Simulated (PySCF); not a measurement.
**Electron correlation in Al (aluminium, neutral)**

[Ne] 3s1 3p1 4s1, high-spin 4P determinant (an excited configuration). All numbers are calculated (PySCF 2.14, the non-relativistic Hamiltonian (point nucleus), in dyall-av3z). Frozen: [Ne]; 3 electrons correlated; the 23 highest virtual orbitals of each spin left out.

```tsv
level	correlation energy (mhartree)
CCSD	-10.83
(T)	-0.13
CCSD(T)	-10.96
```

Diagnostics: T1 = 0.019, D1 = 0.0447, largest double amplitude 0.043.

The outer electron is Rydberg-like, and this basis confines it to a smaller radius and binds it less than a complete one would.

Cost of the coupled-cluster step: roughly 0.9 core-seconds, for 3 correlated electrons.
